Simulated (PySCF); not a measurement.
An excited-state job on `C[C](=O)[Ru+]1234(<-[C-]#[O+])(<-[C-]#[O+])<-[cH]5[cH]->1[cH]->2[cH-]->3[cH]->45` (RuCp(CO)2(COMe)).

Computed with TDDFT PBE0/def2-SVPD, vertical, gas phase, core orbitals frozen in the response, def2 core potentials past Kr (PySCF 2.14.0, density-fitted response routines). Geometry: PBE0-D3(BJ)/def2-SVP. The command runs a driver script over a list of jobs; the input below is this job's line of settings and its coordinates in Å.

Command:
```bash
OMP_NUM_THREADS=2 python probes_run.py task.json out
```

Input:
```
{"job": {"kind": "uv", "xc": "PBE0", "basis": "def2-SVPD", "ip": false, "nstates": 10}, "charge": 0, "multiplicity": 1}
Ru     0.311542     0.370493    -0.106675
C     -0.659607     0.544484     1.938854
C      0.466971     1.436049     1.919837
C      1.630958     0.656757     1.732941
C      1.238858    -0.723124     1.644759
C     -0.170804    -0.782158     1.803811
H     -1.699241     0.830403     2.089280
H      0.427279     2.519164     2.022387
H      2.650655     1.034067     1.671693
H      1.900729    -1.576728     1.513319
H     -0.771598    -1.688646     1.766254
C      1.617568     0.329587    -1.425394
O      2.442377     0.318469    -2.223209
C     -0.653950     1.640280    -1.048607
O     -1.233904     2.474428    -1.586338
C     -0.525928    -1.230460    -1.133383
C     -1.553689    -1.001432    -2.218492
O     -0.186229    -2.345597    -0.833263
H     -1.876238    -1.963280    -2.643279
H     -2.418515    -0.460547    -1.806053
H     -1.123975    -0.366210    -3.008011
```

**Question.** Estimate the output.

**Answer.** 
```
coarse grid: 90024 points
cycle   1  E = -666.4002192245  dE = -6.708e+00  |g| = 2.064e+00  |ddm| = 1.405e+01
cycle   2  E = -658.5036185192  dE =  7.897e+00  |g| = 5.117e+00  |ddm| = 1.554e+02
cycle   3  E = -667.0412174414  dE = -8.538e+00  |g| = 1.245e+00  |ddm| = 1.545e+02
cycle   4  E = -667.2979406305  dE = -2.567e-01  |g| = 6.373e-01  |ddm| = 2.617e+00
cycle   5  E = -667.3521672100  dE = -5.423e-02  |g| = 3.128e-01  |ddm| = 1.128e+00
cycle   6  E = -667.3728365906  dE = -2.067e-02  |g| = 9.023e-02  |ddm| = 1.020e+00
cycle   7  E = -667.3740698147  dE = -1.233e-03  |g| = 5.284e-02  |ddm| = 3.745e-01
cycle   8  E = -667.3745780226  dE = -5.082e-04  |g| = 1.741e-02  |ddm| = 1.207e-01
cycle   9  E = -667.3746126740  dE = -3.465e-05  |g| = 1.155e-02  |ddm| = 2.945e-02
cycle  10  E = -667.3746381021  dE = -2.543e-05  |g| = 3.294e-03  |ddm| = 2.022e-02
cycle  11  E = -667.3746402346  dE = -2.133e-06  |g| = 7.658e-04  |ddm| = 8.161e-03
final grid: 191696 points
cycle  12  E = -667.3746174475  dE =  8.634e-08  |g| = 1.596e-03  |ddm| = 3.225e-02
cycle  13  E = -667.3746127111  dE =  4.736e-06  |g| = 5.137e-03  |ddm| = 1.203e-02
cycle  14  E = -667.3746177815  dE = -5.070e-06  |g| = 1.032e-03  |ddm| = 9.525e-03
cycle  15  E = -667.3746180126  dE = -2.311e-07  |g| = 9.327e-05  |ddm| = 2.345e-03
cycle  16  E = -667.3746180142  dE = -1.614e-09  |g| = 2.149e-05  |ddm| = 1.873e-04
cycle  17  E = -667.3746180143  dE = -8.959e-11  |g| = 8.507e-06  |ddm| = 9.418e-05
converged SCF energy = -667.3746180143

Static polarisability (au): isotropic 142.222, principal 128.441 136.338 161.888

Singlet excitations
state   eV       nm        f      main configurations
  1   3.8340    323.4   0.00134   H->L 0.87
  2   4.0977    302.6   0.00687   H->L+2 0.41, H->L+1 0.21, H->L 0.10
  3   4.4604    278.0   0.00832   H-1->L 0.40, H->L+1 0.32, H->L+2 0.21
  4   4.6370    267.4   0.05314   H-1->L 0.40, H->L+1 0.32
  5   4.7626    260.3   0.01601   H-2->L 0.58, H-1->L+1 0.19
  6   4.8196    257.2   0.00173   H->L+3 0.58, H->L+2 0.15, H->L+4 0.11
  7   4.9392    251.0   0.00568   H-1->L+1 0.51, H-2->L 0.17, H->L+4 0.09
  8   5.0191    247.0   0.01424   H->L+4 0.35, H->L+6 0.17, H-1->L+1 0.12
  9   5.0985    243.2   0.00635   H->L+6 0.30, H-2->L+1 0.20, H->L+5 0.19
 10   5.1444    241.0   0.00217   H->L+5 0.42, H-2->L+1 0.14, H->L+6 0.13

Triplet excitations (Tamm-Dancoff, eV): 3.4875 3.7248 3.9101 4.0457
```

The SCF starts on a coarse grid where the log names one; the energy can jump when the final grid takes over, and dE then counts from the start density on the new grid. H and L stand for HOMO and LUMO; the number after each pair is its weight.

**Question.** Which computed singlet has the largest oscillator strength, and what do all of them sum to?

**Answer.** State 4 at 4.64 eV (267 nm), f = 0.053; the 10 states sum to 0.116.

**Question.** How does the lowest singlet excitation compare with the HOMO–LUMO gap?

**Answer.** HOMO -6.18 eV and LUMO -1.02 eV give a gap of 5.16 eV; S1 at 3.83 eV lies 1.33 eV below it.

Main results: HOMO -6.18 eV, LUMO -1.02 eV; lowest singlet 3.83 eV; lowest triplet 3.49 eV (Tamm–Dancoff); mean polarisability 142.2 au.

Atoms past krypton carry effective core potentials; spin–orbit coupling is left out.

The run took 92 s wall, 3.4 min CPU (with the writing of density and orbital grids) on an Intel Xeon 6975P-C with 2 threads, shared host, and the process peaked at 2.4 GiB of memory.
Labels such as C1 count atoms from 1, the log's own numbers from 0.
